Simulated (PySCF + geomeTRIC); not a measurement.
Calculation: TPSS-D3(BJ)/def2-SVP run with PySCF + geomeTRIC. fastk is a local helper that only speeds up exchange builds. No frequencies were computed at this level.

```python
import json, numpy as np
from pyscf import gto, dft
from fastk import lowrank_exchange
atoms = """
Zn     0.997298     0.697494    -0.245411
N      0.685012    -0.796653    -1.406169
C      0.962876    -2.054871    -0.748680
C      1.092222    -0.851507    -2.790709
H      0.343637    -2.836908    -1.204149
H      2.014052    -2.369253    -0.842102
H      0.701346    -1.984790     0.307874
H      2.155831    -1.102007    -2.921234
H      0.506060    -1.625878    -3.300483
H      0.892383     0.102858    -3.274380
N     -0.097153     1.208534     1.244026
C     -1.352841     1.785022     0.815645
C      0.393756     1.888471     2.419815
H     -2.107106     1.607612     1.591599
H     -1.296434     2.872468     0.651908
H     -1.687304     1.300314    -0.102398
H      0.522875     2.971489     2.273359
H     -0.327274     1.749509     3.234621
H      1.344922     1.457963     2.727453
"""
def scf(charge, spin, dm0=None):
    mol = gto.M(atom=atoms, basis='def2-svp', ecp={}, charge=charge, spin=spin, verbose=3, max_memory=3360)
    mf = dft.KS(mol, xc='tpss').density_fit(auxbasis="def2-universal-jkfit")
    mf.disp = 'd3bj'
    mf.grids.level = 3
    mf.conv_tol = 1e-8
    mf.max_cycle = 120
    mf.level_shift = 0.25
    mf.kernel(dm0)
    if not mf.converged:
        mf = mf.newton().run(mf.mo_coeff, mf.mo_occ).undo_soscf()
    return mf
mf = scf(0, 0)
from pyscf.geomopt.geometric_solver import kernel as optimize
path = []
done, mol = optimize(mf, maxsteps=120, assert_convergence=False, callback=lambda env: path.append((env["energy"], bool(env["g_scanner"].converged))))
res = dict(converged=bool(done and path[-1][1]), energy=path[-1][0], path=[e for e, c in path], xyz=mol.atom_coords(unit="Angstrom").tolist(), nao=mol.nao)
json.dump(res, open("result.json", "w"))
```

Output:

```
converged SCF energy = -2048.12948454736
Geometry optimization cycle 1
converged SCF energy = -2048.12948454525
cycle 1: E = -2048.12948455  dE = -2048.13  norm(grad) = 0.0587524
Geometry optimization cycle 2
converged SCF energy = -2048.13744388071
cycle 2: E = -2048.13744388  dE = -0.00795934  norm(grad) = 0.0307647
Geometry optimization cycle 3
converged SCF energy = -2048.14322827016
cycle 3: E = -2048.14322827  dE = -0.00578439  norm(grad) = 0.0249118
Geometry optimization cycle 4
converged SCF energy = -2048.14800932807
cycle 4: E = -2048.14800933  dE = -0.00478106  norm(grad) = 0.024112
Geometry optimization cycle 5
converged SCF energy = -2048.14980860079
cycle 5: E = -2048.1498086  dE = -0.00179927  norm(grad) = 0.0130148
Geometry optimization cycle 6
converged SCF energy = -2048.15031150812
cycle 6: E = -2048.15031151  dE = -0.000502907  norm(grad) = 0.00546174
Geometry optimization cycle 7
converged SCF energy = -2048.15049425678
cycle 7: E = -2048.15049426  dE = -0.000182749  norm(grad) = 0.00433981
Geometry optimization cycle 8
converged SCF energy = -2048.15060942701
cycle 8: E = -2048.15060943  dE = -0.00011517  norm(grad) = 0.0033115
Geometry optimization cycle 9
converged SCF energy = -2048.15066983467
cycle 9: E = -2048.15066983  dE = -6.04077e-05  norm(grad) = 0.00283021
Geometry optimization cycle 10
converged SCF energy = -2048.15072795475
cycle 10: E = -2048.15072795  dE = -5.81201e-05  norm(grad) = 0.00339021
Geometry optimization cycle 11
converged SCF energy = -2048.1507868864
cycle 11: E = -2048.15078689  dE = -5.89316e-05  norm(grad) = 0.00349379
Geometry optimization cycle 12
converged SCF energy = -2048.15083086697
cycle 12: E = -2048.15083087  dE = -4.39806e-05  norm(grad) = 0.00216415
Geometry optimization cycle 13
converged SCF energy = -2048.15085179437
cycle 13: E = -2048.15085179  dE = -2.09274e-05  norm(grad) = 0.000763692
Geometry optimization cycle 14
converged SCF energy = -2048.15086315999
cycle 14: E = -2048.15086316  dE = -1.13656e-05  norm(grad) = 0.00090724
Geometry optimization cycle 15
converged SCF energy = -2048.15087248109
cycle 15: E = -2048.15087248  dE = -9.32109e-06  norm(grad) = 0.00116979
Geometry optimization cycle 16
converged SCF energy = -2048.15087703611
cycle 16: E = -2048.15087704  dE = -4.55502e-06  norm(grad) = 0.000711216
Geometry optimization cycle 17
converged SCF energy = -2048.1508781182
cycle 17: E = -2048.15087812  dE = -1.0821e-06  norm(grad) = 0.000199117
Geometry optimization cycle 18
converged SCF energy = -2048.15087840532
cycle 18: E = -2048.15087841  dE = -2.87118e-07  norm(grad) = 7.55736e-05
Geometry optimization cycle 19
converged SCF energy = -2048.15087858154
cycle 19: E = -2048.15087858  dE = -1.76223e-07  norm(grad) = 0.00014181
Geometry optimization cycle 20
converged SCF energy = -2048.1508787363
cycle 20: E = -2048.15087874  dE = -1.54753e-07  norm(grad) = 0.000146106
Geometry optimization cycle 21
converged SCF energy = -2048.15087879649
cycle 21: E = -2048.1508788  dE = -6.01963e-08  norm(grad) = 8.78556e-05
Geometry optimization cycle 22
converged SCF energy = -2048.15087875829
cycle 22: E = -2048.15087876  dE = 3.82047e-08  norm(grad) = 7.73814e-05
Geometry optimization cycle 23
converged SCF energy = -2048.15087866765
cycle 23: E = -2048.15087867  dE = 9.0633e-08  norm(grad) = 0.000173191
<class 'geometric.internal.Distance'> : 18
<class 'geometric.internal.Angle'> : 31
<class 'geometric.internal.Dihedral'> : 28
<class 'geometric.internal.TranslationX'> : 1
<class 'geometric.internal.TranslationY'> : 1
<class 'geometric.internal.TranslationZ'> : 1
<class 'geometric.internal.RotationA'> : 1
<class 'geometric.internal.RotationB'> : 1
<class 'geometric.internal.RotationC'> : 1
Step    0 : Gradient = 1.348e-02/2.812e-02 (rms/max) Energy = -2048.1294845453
Step    1 : Displace = 9.551e-02/1.387e-01 (rms/max) Trust = 1.000e-01 (=) Grad = 7.058e-03/2.142e-02 (rms/max) E (change) = -2048.1374438807 (-7.959e-03) Quality = 1.284
Step    2 : Displace = 1.462e-01/2.325e-01 (rms/max) Trust = 1.414e-01 (+) Grad = 5.715e-03/1.205e-02 (rms/max) E (change) = -2048.1432282702 (-5.784e-03) Quality = 1.323
Step    3 : Displace = 2.109e-01/3.477e-01 (rms/max) Trust = 2.000e-01 (+) Grad = 5.532e-03/1.173e-02 (rms/max) E (change) = -2048.1480093281 (-4.781e-03) Quality = 1.145
Step    4 : Displace = 1.320e-01/2.010e-01 (rms/max) Trust = 2.828e-01 (+) Grad = 2.986e-03/6.531e-03 (rms/max) E (change) = -2048.1498086008 (-1.799e-03) Quality = 1.272
Step    5 : Displace = 5.143e-02/7.574e-02 (rms/max) Trust = 3.000e-01 (+) Grad = 1.253e-03/3.476e-03 (rms/max) E (change) = -2048.1503115081 (-5.029e-04) Quality = 1.304
Step    6 : Displace = 2.720e-02/4.500e-02 (rms/max) Trust = 3.000e-01 (=) Grad = 9.956e-04/2.225e-03 (rms/max) E (change) = -2048.1504942568 (-1.827e-04) Quality = 1.425
Step    7 : Displace = 2.133e-02/3.507e-02 (rms/max) Trust = 3.000e-01 (=) Grad = 7.597e-04/1.279e-03 (rms/max) E (change) = -2048.1506094270 (-1.152e-04) Quality = 1.358
Step    8 : Displace = 1.710e-02/2.569e-02 (rms/max) Trust = 3.000e-01 (=) Grad = 6.493e-04/1.502e-03 (rms/max) E (change) = -2048.1506698347 (-6.041e-05) Quality = 1.452
Step    9 : Displace = 2.440e-02/4.145e-02 (rms/max) Trust = 3.000e-01 (=) Grad = 7.778e-04/1.894e-03 (rms/max) E (change) = -2048.1507279548 (-5.812e-05) Quality = 1.449
Step   10 : Displace = 3.086e-02/5.427e-02 (rms/max) Trust = 3.000e-01 (=) Grad = 8.015e-04/1.683e-03 (rms/max) E (change) = -2048.1507868864 (-5.893e-05) Quality = 1.420
Step   11 : Displace = 2.629e-02/4.648e-02 (rms/max) Trust = 3.000e-01 (=) Grad = 4.965e-04/8.551e-04 (rms/max) E (change) = -2048.1508308670 (-4.398e-05) Quality = 1.390
Step   12 : Displace = 1.559e-02/2.354e-02 (rms/max) Trust = 3.000e-01 (=) Grad = 1.752e-04/3.239e-04 (rms/max) E (change) = -2048.1508517944 (-2.093e-05) Quality = 1.426
Step   13 : Displace = 1.348e-02/2.057e-02 (rms/max) Trust = 3.000e-01 (=) Grad = 2.081e-04/4.417e-04 (rms/max) E (change) = -2048.1508631600 (-1.137e-05) Quality = 1.511
Step   14 : Displace = 1.677e-02/2.628e-02 (rms/max) Trust = 3.000e-01 (=) Grad = 2.684e-04/4.379e-04 (rms/max) E (change) = -2048.1508724811 (-9.321e-06) Quality = 1.390
Step   15 : Displace = 1.220e-02/2.022e-02 (rms/max) Trust = 3.000e-01 (=) Grad = 1.632e-04/2.125e-04 (rms/max) E (change) = -2048.1508770361 (-4.555e-06) Quality = 1.224
Step   16 : Displace = 2.871e-03/5.610e-03 (rms/max) Trust = 3.000e-01 (=) Grad = 4.568e-05/7.940e-05 (rms/max) E (change) = -2048.1508781182 (-1.082e-06) Quality = 1.272
Step   17 : Displace = 1.614e-03/2.530e-03 (rms/max) Trust = 3.000e-01 (=) Grad = 1.734e-05/3.973e-05 (rms/max) E (change) = -2048.1508784053 (-2.871e-07) Quality = 1.843
Step   18 : Displace = 1.832e-03/2.821e-03 (rms/max) Trust = 3.000e-01 (=) Grad = 3.253e-05/4.481e-05 (rms/max) E (change) = -2048.1508785815 (-1.762e-07) Quality = 2.105
Step   19 : Displace = 2.177e-03/3.462e-03 (rms/max) Trust = 3.000e-01 (=) Grad = 3.352e-05/5.689e-05 (rms/max) E (change) = -2048.1508787363 (-1.548e-07) Quality = 1.575
Step   20 : Displace = 1.526e-03/2.841e-03 (rms/max) Trust = 3.000e-01 (=) Grad = 2.016e-05/3.987e-05 (rms/max) E (change) = -2048.1508787965 (-6.020e-08) Quality = 0.675
Step   21 : Displace = 9.794e-04/2.186e-03 (rms/max) Trust = 3.000e-01 (=) Grad = 1.775e-05/3.602e-05 (rms/max) E (change) = -2048.1508787583 (+3.820e-08) Quality = -0.359
Step   22 : Displace = 4.556e-04/8.090e-04 (rms/max) Trust = 4.897e-04 (-) Grad = 3.973e-05/6.020e-05 (rms/max) E (change) = -2048.1508786677 (+9.063e-08) Quality = -0.569
Converged! =D
```

Cost: around 24 core-minutes (rough).
